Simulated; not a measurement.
Consider the formal exchange of groups at a Ge–C bond: `N=[C](S)[GeH3]` + `BSCO` → `BS[CH2][GeH3]` + `N=C(O)S`.

Program: an electronic-structure code. Geometries: PBE0-D4/def2-TZVP. ΔE: electronic, gas phase. CBS: MP2 limit from def2 TZ/QZ plus the TZ coupled-cluster correction, frozen cores. Functionals use def2-TZVPP. B3LYP here is the variant with VWN-RPA as its local correlation; programs differ in this. For Ge outer-core shells are correlated without core-valence functions, which leaves a few kJ/mol of doubt a bond. Scalar relativity is left out up to krypton. One conformer a species, not always the lowest.

```json
{"level": "PBE-D4", "ΔE (kJ/mol)": "-65.1", "difference from CCSD(T)/CBS": "-0.2"}
{"level": "r2SCAN-D4", "ΔE (kJ/mol)": "-70.8", "difference from CCSD(T)/CBS": "-5.9"}
{"level": "PBE0-D4", "ΔE (kJ/mol)": "-70.8", "difference from CCSD(T)/CBS": "-5.9"}
{"level": "B3LYP-D4", "ΔE (kJ/mol)": "-64.5", "difference from CCSD(T)/CBS": "0.4"}
{"level": "ωB97X-V", "ΔE (kJ/mol)": "-70.8", "difference from CCSD(T)/CBS": "-5.9"}
{"level": "ωB97M-V", "ΔE (kJ/mol)": "-70.8", "difference from CCSD(T)/CBS": "-5.9"}
{"level": "B2PLYP", "ΔE (kJ/mol)": "-66.2", "difference from CCSD(T)/CBS": "-1.3"}
{"level": "PBE", "ΔE (kJ/mol)": "-64.5", "difference from CCSD(T)/CBS": "0.4"}
{"level": "r2SCAN", "ΔE (kJ/mol)": "-70.6", "difference from CCSD(T)/CBS": "-5.7"}
{"level": "PBE0", "ΔE (kJ/mol)": "-70.3", "difference from CCSD(T)/CBS": "-5.4"}
{"level": "B3LYP", "ΔE (kJ/mol)": "-63.5", "difference from CCSD(T)/CBS": "1.4"}
{"level": "HF/def2-TZVPP", "ΔE (kJ/mol)": "-71.0", "difference from CCSD(T)/CBS": "-6.1"}
{"level": "MP2/def2-TZVPP", "ΔE (kJ/mol)": "-71.4", "difference from CCSD(T)/CBS": "-6.5"}
{"level": "SCS-MP2/def2-TZVPP", "ΔE (kJ/mol)": "-66.9", "difference from CCSD(T)/CBS": "-2.0"}
{"level": "CCSD/def2-TZVPP", "ΔE (kJ/mol)": "-66.6", "difference from CCSD(T)/CBS": "-1.7"}
{"level": "CCSD(T)/def2-TZVPP", "ΔE (kJ/mol)": "-65.4", "difference from CCSD(T)/CBS": "-0.5"}
{"level": "HF/def2-QZVPP", "ΔE (kJ/mol)": "-70.5", "difference from CCSD(T)/CBS": "-5.6"}
{"level": "MP2/def2-QZVPP", "ΔE (kJ/mol)": "-71.0", "difference from CCSD(T)/CBS": "-6.1"}
{"level": "SCS-MP2/def2-QZVPP", "ΔE (kJ/mol)": "-66.5", "difference from CCSD(T)/CBS": "-1.6"}
{"level": "HF/CBS(def2)", "ΔE (kJ/mol)": "-70.4", "difference from CCSD(T)/CBS": "-5.5"}
{"level": "MP2/CBS(def2)", "ΔE (kJ/mol)": "-71.0", "difference from CCSD(T)/CBS": "-6.1"}
{"level": "CCSD/CBS(def2)", "ΔE (kJ/mol)": "-66.2", "difference from CCSD(T)/CBS": "-1.3"}
{"level": "CCSD(T)/CBS", "ΔE (kJ/mol)": "-64.9", "difference from CCSD(T)/CBS": "0"}
```

Largest T1 diagnostic among the species: 0.014.

From PBE to PBE0 (25 % exact exchange), in def2-TZVPP and without D4, ΔE moves by −5.8 kJ/mol.

CCSD(T)/CBS has its own doubt, a few kJ/mol and more with outer-core shells, so smaller differences from it don't rank the levels.

Wall-clock times of runs on species here (7 to 11 atoms): PBE-D4/def2-TZVPP single point (4 runs), 1.9 to 2.9 s each on 2 to 4 threads; B3LYP-D4/def2-TZVPP single point (4 runs), 3.2 to 4.5 s each on 2 to 4 threads; wB97X-V/def2-TZVPP single point (4 runs), 6 to 9 s each on 2 to 4 threads; wB97M-V/def2-TZVPP single point (4 runs), 8.5 to 12 s each on 2 to 4 threads; PBE0-D4/def2-TZVP relaxation (4 runs), 21 s to 1.8 min each on 2 to 4 threads; PBE0-D4/def2-TZVP vibrational analysis (2 runs), 88 s to 2 min each on 2 threads. They ran on various AMD EPYC and Arm Neoverse processors. The hosts were shared, so the times are rough. The program was a development build.
